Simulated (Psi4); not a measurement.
C₃H₁₂GaN, charge +1, doublet, geometry from GFN2-xTB (such geometries of metal compounds can be far from the true shape) (a state made from the parent by changing its charge; the spin is typed, not shown lowest), with bond 3-2 at 1.6 times its length. Base run: B3LYP/STO-3G (Psi4 1.11).

Psi4 was given this input:
```
memory 2 GB

molecule {
1 2
  Ga   -0.12761066    0.06791887    0.10556535
  C     0.09846380    2.11743806   -0.15772652
  H     1.71154295    2.57274360    0.32743743
  H    -0.63499817    2.62854333    0.46604024
  H    -0.07419232    2.35843155   -1.20721581
  C     0.47057043   -0.72886457    1.93691320
  H     1.45108753   -0.32414651    2.18851695
  H     0.50517334   -1.81505422    1.84998325
  H    -0.26012447   -0.43625862    2.69065837
  C    -1.80663314   -0.82594036   -0.74716333
  H    -2.68370503   -0.51417658   -0.18039539
  H    -1.69083510   -1.90863866   -0.69301676
  H    -1.89089646   -0.49196369   -1.78154306
  N     1.47170395   -0.69824946   -1.22470485
  H     1.51099486   -1.71946812   -1.23639879
  H     2.39805141   -0.37325413   -0.94028634
  H     1.34240269   -0.39955609   -2.19357585
}

set basis sto-3g
set reference uks

energy('b3lyp')
print_variables()
```

Each row names what was changed in the base input (with any setting that the change needs).

| change | ΔE vs base (mEh) | SCF cycles | grid points | basis functions | outcome |
|---|---|---|---|---|---|
| base | 0.000 | 23 | 362030 | 50 | converged |
| guess = sap | 0.000 | 35 | 362031 | 50 | converged |
| d_convergence = 1e-8 | 0.000 | 50 | 362030 | 50 | converged |
| puream = false | -440.1 | 26 | 362030 | 51 | converged |
| scf_initial_accelerator = ediis | 0.000 | 23 | 362030 | 50 | converged |
| dft_spherical_points = 434 | 0.001 | 23 | 519900 | 50 | converged |
| soscf = true | - | - | - | 50 | cut at the time limit |
| dft_spherical_points = 110 | 0.187 | 27 | 132087 | 50 | converged |
| puream = true | 0.000 | 23 | 362030 | 50 | converged |
| guess = modhuckel | 0.000 | 28 | 362030 | 50 | converged |
| dft_radial_scheme = becke | -0.029 | 23 | 320485 | 50 | converged |
| scf_type = out_of_core | 2.694 | 23 | 362030 | 50 | converged |
| dft_nuclear_scheme = becke | -0.002 | 23 | 359245 | 50 | converged |

Open shells are given as the SCF converged; they aren't shown to be the lowest states, and a large step between rows can be another state.
